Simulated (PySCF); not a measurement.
TiF4(en), C2H8F4N2Ti (singlet state).
Geometry (PBE0-D3(BJ)/def2-SVP, Å), atoms numbered from 1 in this order:
```
atom  x, y, z in Å
Ti1   -1.206   -1.224    0.038
F2    -0.868   -0.883    1.778
F3    -0.915   -0.923   -1.718
N4     1.057   -0.925    0.012
C5     1.377    0.444   -0.378
C6     0.431    1.397    0.332
N7    -0.943    1.042   -0.004
H8     1.355   -1.133    0.965
H9     1.472   -1.609   -0.616
H10    2.424    0.721   -0.165
H11    1.225    0.517   -1.466
H12    0.542    1.284    1.421
H13    0.682    2.441    0.075
H14   -1.188    1.308   -0.957
H15   -1.616    1.462    0.635
F16   -2.941   -0.967    0.055
F17   -0.916   -2.953    0.054
```

The computed photoelectron lines, unassigned: C 1s: 292.60 eV; N 1s: 406.44 eV; F 1s: 690.20 (area 2), 690.60 (area 2) eV; Ti 2p3/2: 464.34 eV.

Level of theory: PySCF, delta-SCF UKS SCAN, pcX-2 on the ionised atom (unc-x2c-TZVPall on a metal), pcseg-1 elsewhere, spin-free X2C. Isolated species at its PBE0-D3(BJ)/def2-SVP geometry, gas phase. Metal 2p energies of this one-determinant scheme are less reliable than its 1s energies.

Order the fluorine atoms by F 1s binding energy.

690.20 eV: F2/F3 (fluorine bonded to Ti); 690.60 eV: F16/F17 (fluorine bonded to Ti). The listed F 1s values span 0.40 eV, from F2/F3 (bonded to Ti) to F16/F17 (bonded to Ti).

Bonded neighbours of each site: Ti1: 4 F and 2 N; F2/F3: Ti; N4/N7: C, 2 H and Ti; C5/C6: N, C and 2 H; F16/F17: Ti.

Express the binding energy of F 1s of F16/F17 in atomic units and per mole.

690.60 eV = 25.3791 Eh = 66633 kJ/mol.

The first atom of each set that the bonding makes equivalent was ionised and stands for the set. 2p3/2 and 2p1/2 are the ΔSCF energy of one spin-free 2p hole plus the eigenvalues of a spin–orbit and ligand-field matrix of the shell. 2p1/2 minus 2p3/2 (ligand field included): Ti 5.71 eV. Satellites of the metal's 2p lines aren't described.

Time: 1.7 min wall, 4.5 min CPU; peak memory 0.96 GiB. Hardware: an AMD EPYC 7R43 with 2 threads, shared host with 256 logical CPUs at a one-minute load of 206.
